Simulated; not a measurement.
Be(CN)2 (BeC2N2) was relaxed with B3LYP-D4 (def2-TZVP) in these states: charge +1 doublet, neutral singlet. The geometries follow in no particular order.

A:

```xyz
5

Be   -0.006    0.006    0.001
C    -0.988   -0.696   -1.114
N    -1.672   -1.191   -1.901
C     0.984    0.699    1.116
N     1.682    1.181    1.898
```

B:

Cartesian coordinates in Å:
```
Be 0.000 0.004 -0.004
C -0.769 1.081 1.026
N -1.313 1.835 1.754
C 0.770 -1.077 -1.029
N 1.312 -1.842 -1.747
```

Task: Judge from the bond lengths which geometry belongs to which state (an estimate).

Result: A is the neutral singlet (Be1–C2 1.643 Å, Be1–C4 1.643 Å, C4–N5 1.154 Å); B is the charge +1 doublet (Be1–C2 1.677 Å, Be1–C4 1.677 Å, C4–N5 1.181 Å).

Of two timed runs behind this (B3LYP-D4/def2-TZVP relaxation), the shorter needed 2.3 s of wall time and the longer 13 s, on 4 threads of Arm Neoverse V1. Shared hosts; development build.
